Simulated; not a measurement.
All-electron atom: the fermium ion Fm29+ in [Xe] 4f14 5d3.

Method: scalar-relativistic Kohn-Sham, SCAN, spin-polarised, spherical densities, finite nucleus; open shells are filled with parallel spins first (spin-orbit coupling, left out, can overturn this in heavy ions); meta-GGA in the generalised Kohn-Sham scheme; Fermi nuclear charge, rms radius 5.89 fm (estimated from 0.836 A^(1/3) + 0.57 fm); computed with a radial shooting solver on a logarithmic mesh with Libxc functionals.

Energy parts (hartree):
| part | energy |
|---|---|
| total | -34350.5993 |
| kinetic | 42049.8559 |
| electron-nucleus | -86265.0525 |
| Hartree | 10382.6840 |
| exchange-correlation | -518.0867 |

Orbitals (lengths in bohr, moments of r in powers of bohr; r(90%) holds 90 % of the orbital's charge):
| orbital | occ. | eigenvalue (hartree) | r(90%) |
|---|---|---|---|
| 1s up | 1 | -5274.766 | 0.0224 |
| 1s down | 1 | -5274.764 | 0.0224 |
| 2s up | 1 | -1045.326 | 0.0789 |
| 2s down | 1 | -1045.296 | 0.0789 |
| 2p up | 3 | -846.0580 | 0.0789 |
| 2p down | 3 | -846.0268 | 0.0789 |
| 3s up | 1 | -293.6026 | 0.191 |
| 3s down | 1 | -293.5885 | 0.191 |
| 3p up | 3 | -239.1228 | 0.204 |
| 3p down | 3 | -239.1046 | 0.204 |
| 3d up | 5 | -197.7808 | 0.192 |
| 3d down | 5 | -197.7501 | 0.192 |
| 4s up | 1 | -99.85033 | 0.397 |
| 4s down | 1 | -99.80045 | 0.397 |
| 4p up | 3 | -81.94135 | 0.435 |
| 4p down | 3 | -81.89600 | 0.435 |
| 4d up | 5 | -66.03149 | 0.458 |
| 4d down | 5 | -65.97480 | 0.458 |
| 4f up | 7 | -50.10630 | 0.456 |
| 4f down | 7 | -50.04698 | 0.455 |
| 5s up | 1 | -43.69669 | 0.758 |
| 5s down | 1 | -43.44119 | 0.757 |
| 5p up | 3 | -37.41564 | 0.834 |
| 5p down | 3 | -37.14120 | 0.833 |
| 5d up | 3 | -31.23092 | 0.911 |

The highest occupied level is 5d up at -849.84 eV. The spin density at the nucleus is -76.3 e/bohr^3 (1s -7.7, 2s -13.1, 3s 2.5, 4s 64.2, 5s -122.3).

Empty levels of this run are not shown, since the potential may be unsettled where no density lies.

Run time: the calculation behind this took 0.28 s (wall time) on one thread (processor not recorded).
